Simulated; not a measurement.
Relaxation of a periodic cell of 28 atoms, Mo9Se19 (surface 2H-MoSe2 monolayer, adsorbate Se), to a largest force component of 0.08 eV/Å in at most 25 steps.

Theory: DFT PBE-D3(BJ), scalar-relativistic, plane waves, PAW. Settings: accuracy low, cutoff 420 eV, k mesh 1x1x1, fermi-dirac smearing 0.02 eV, no spin polarisation.

```xyz
28
Lattice="9.9600 0.0000 0.0000 -4.9800 8.6256 0.0000 0.0000 0.0000 14.1500" Properties=species:S:1:pos:R:3
Mo 0.000 0.000 2.575
Se 1.660 0.958 4.150
Se 1.660 0.958 1.000
Mo -1.660 2.875 2.575
Se 0.000 3.834 4.150
Se 0.000 3.834 1.000
Mo -3.320 5.750 2.575
Se -1.660 6.709 4.150
Se -1.660 6.709 1.000
Mo 3.320 0.000 2.575
Se 4.980 0.958 4.150
Se 4.980 0.958 1.000
Mo 1.660 2.875 2.575
Se 3.320 3.834 4.150
Se 3.320 3.834 1.000
Mo 0.000 5.750 2.575
Se 1.660 6.709 4.150
Se 1.660 6.709 1.000
Mo 6.640 0.000 2.575
Se 8.300 0.958 4.150
Se 8.300 0.958 1.000
Mo 4.980 2.875 2.575
Se 6.640 3.834 4.150
Se 6.640 3.834 1.000
Mo 3.320 5.750 2.575
Se 4.980 6.709 4.150
Se 4.980 6.709 1.000
Se 4.259 2.479 5.970
```

Task: Where does it end, and by what steps?

Result: The run converged. Limits of this set-up: coarse k mesh, slab without dipole correction, low accuracy level. After 10 steps the energy has fallen by 2.686 eV; Se28 moved furthest, 1.62 Å. Parted: Se11–Se28 (2.48 → 3.94 Å).

```json
{"step": "0", "energy less start (eV)": "0.0000", "largest force component (eV/Å)": "2.201", "accepted": "yes"}
{"step": "1", "energy less start (eV)": "-1.2802", "largest force component (eV/Å)": "1.174", "accepted": "yes"}
{"step": "2", "energy less start (eV)": "-1.5299", "largest force component (eV/Å)": "0.909", "accepted": "yes"}
{"step": "3", "energy less start (eV)": "-1.8310", "largest force component (eV/Å)": "1.218", "accepted": "yes"}
{"step": "4", "energy less start (eV)": "-2.1225", "largest force component (eV/Å)": "0.980", "accepted": "yes"}
{"step": "5", "energy less start (eV)": "-2.3416", "largest force component (eV/Å)": "0.606", "accepted": "yes"}
{"step": "6", "energy less start (eV)": "-2.4789", "largest force component (eV/Å)": "0.438", "accepted": "yes"}
{"step": "7", "energy less start (eV)": "-2.5794", "largest force component (eV/Å)": "0.307", "accepted": "yes"}
{"step": "8", "energy less start (eV)": "-2.6444", "largest force component (eV/Å)": "0.209", "accepted": "yes"}
{"step": "9", "energy less start (eV)": "-2.6772", "largest force component (eV/Å)": "0.084", "accepted": "yes"}
{"step": "10", "energy less start (eV)": "-2.6861", "largest force component (eV/Å)": "0.014", "accepted": "yes"}
```

```xyz
28
Lattice="9.9600 0.0000 0.0000 -4.9800 8.6256 0.0000 0.0000 0.0000 14.1500" Properties=species:S:1:pos:R:3
Mo 0.048 -0.056 2.562
Se 1.684 0.916 4.224
Se 1.694 0.897 0.899
Mo -1.627 2.845 2.562
Se 0.033 3.777 4.224
Se 0.022 3.795 0.899
Mo -3.299 5.696 2.572
Se -1.627 6.662 4.218
Se -1.627 6.661 0.928
Mo 3.353 -0.034 2.571
Se 5.022 0.916 4.223
Se 5.013 0.896 0.899
Mo 1.649 2.802 2.552
Se 3.354 3.784 4.115
Se 3.353 3.787 0.941
Mo 0.045 5.696 2.572
Se 1.702 6.666 4.224
Se 1.681 6.666 0.900
Mo 6.659 -0.057 2.562
Se 8.333 0.911 4.205
Se 8.333 0.911 0.918
Mo 5.058 2.802 2.551
Se 6.673 3.776 4.223
Se 6.686 3.795 0.899
Mo 3.353 5.753 2.553
Se 5.005 6.667 4.224
Se 5.026 6.666 0.900
Se 3.360 3.763 6.376
```

Whether the end is a true minimum wasn't checked by a vibrational analysis.

Time of the run: 49 s on 4 threads of Intel(R) Xeon(R) Platinum 8488C (Sapphire Rapids) (shared host), peak memory 1.3 GiB.
